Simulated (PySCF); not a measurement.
Isomers of C8H8F2, mass 142.059 u with the commonest isotopes. Method used: PBE0/pcSseg-1 in PySCF (dipole) on a GFN2-xTB geometry, gas phase. One conformer each, none proved a minimum here; rigid rotors.

Question: Order these by rotational constant B, smallest first.
A. `[F:1][CH:2]([F:3])[CH2:4][c:5]1[cH:6][cH:7][cH:8][cH:9][cH:10]1` with F1–C2–C4–C5 68°, C2–C4–C5–C6 92° (PhCH2CHF2)
B. `C[C@]12C=C(F)[C@H](C1)C=C2F`
C. `[CH3:1][C:2]([F:3])([F:4])[c:5]1[cH:6][cH:7][cH:8][cH:9][cH:10]1` with C1–C2–C5–C6 89°
D. `[F:1][CH:2]([F:3])[C:4]1=[CH:5][C:6]2([CH:7]=[CH:8]1)[CH2:9][CH2:10]2` with F1–C2–C4–C5 -8°
E. `[F:1][CH2:2][C:3]1=[CH:4][C:5]([F:6])=[CH:7][CH2:8][CH:9]=[CH:10]1` with F1–C2–C3–C4 -2°, C3–C4–C5–F6 147°, C5–C7–C8–C9 67°, C7–C8–C9–C10 -69°, C2–C3–C10–C9 -152°

Answer: A (740.0 MHz), D (784.2 MHz), C (949.7 MHz), E (1061 MHz), B (1169 MHz).

Question: Order these by radius of gyration √(Σ m r²/M), largest first.
A. `[F:1][CH2:2][C:3]1=[CH:4][C:5]([F:6])=[CH:7][CH2:8][CH:9]=[CH:10]1` with F1–C2–C3–C4 -2°, C3–C4–C5–F6 147°, C5–C7–C8–C9 67°, C7–C8–C9–C10 -69°, C2–C3–C10–C9 -152°
B. `[F:1][CH:2]([F:3])[C:4]1=[CH:5][C:6]2([CH:7]=[CH:8]1)[CH2:9][CH2:10]2` with F1–C2–C4–C5 -8°
C. `[C@H]12C[C@@](C(F)=C2)(C=C1F)C`
D. `[F:1][CH:2]([F:3])[CH2:4][c:5]1[cH:6][cH:7][cH:8][cH:9][cH:10]1` with F1–C2–C4–C5 68°, C2–C4–C5–C6 92°
E. `[CH3:1][C:2]([F:3])([F:4])[c:5]1[cH:6][cH:7][cH:8][cH:9][cH:10]1` with C1–C2–C5–C6 89° (PhCF2CH3)

Answer: D (2.375 Å), B (2.325 Å), A (2.253 Å), E (2.165 Å), C (2.013 Å).

Question: Order these by rotational constant C, largest first.
A. `C[C@@]12C=C(F)[C@@H](C=C1F)C2`
B. `[CH3:1][C:2]([F:3])([F:4])[c:5]1[cH:6][cH:7][cH:8][cH:9][cH:10]1` with C1–C2–C5–C6 89° (PhCF2CH3)
C. `[F:1][CH2:2][C:3]1=[CH:4][C:5]([F:6])=[CH:7][CH2:8][CH:9]=[CH:10]1` with F1–C2–C3–C4 -2°, C3–C4–C5–F6 147°, C5–C7–C8–C9 67°, C7–C8–C9–C10 -69°, C2–C3–C10–C9 -152°
D. `[F:1][CH:2]([F:3])[CH2:4][c:5]1[cH:6][cH:7][cH:8][cH:9][cH:10]1` with F1–C2–C4–C5 68°, C2–C4–C5–C6 92° (PhCH2CHF2)
E. `[F:1][CH:2]([F:3])[C:4]1=[CH:5][C:6]2([CH:7]=[CH:8]1)[CH2:9][CH2:10]2` with F1–C2–C4–C5 -8°

Answer: A (1023 MHz), B (821.9 MHz), C (727.9 MHz), E (693.3 MHz), D (659.1 MHz).

```csv
SMILES,point group,Ia (u·Å²),Ib (u·Å²),Ic (u·Å²),κ,μa (D),μb (D),μc (D)
FC(F)Cc1ccccc1,C1,153.53,682.91,766.79,-0.94,1.84,1.07,0.16
FC(F)C1=CC2(C=C1)CC2,C1,162.02,644.48,728.91,-0.93,3.12,0.33,0.99
FCC1=CC(F)=CCC=C1,C1,270.86,476.54,694.26,-0.42,0.21,3.20,0.09
C[C@@]12C=C(F)[C@@H](C=C1F)C2,C1,224.84,432.28,493.84,-0.76,0.34,0.85,1.24
CC(F)(F)c1ccccc1,Cs,184.42,532.16,614.88,-0.87,1.56,0.00,1.92
```

Timing: 5 timed runs behind this (PBE0/pcSseg-1 NMR shielding; inputs of 18 atoms) took 35 to 76 s of wall time each (median 42 s), on one thread of Arm Neoverse N1 or Intel Xeon Platinum 8488C (where recorded). Some hosts were shared with other jobs.
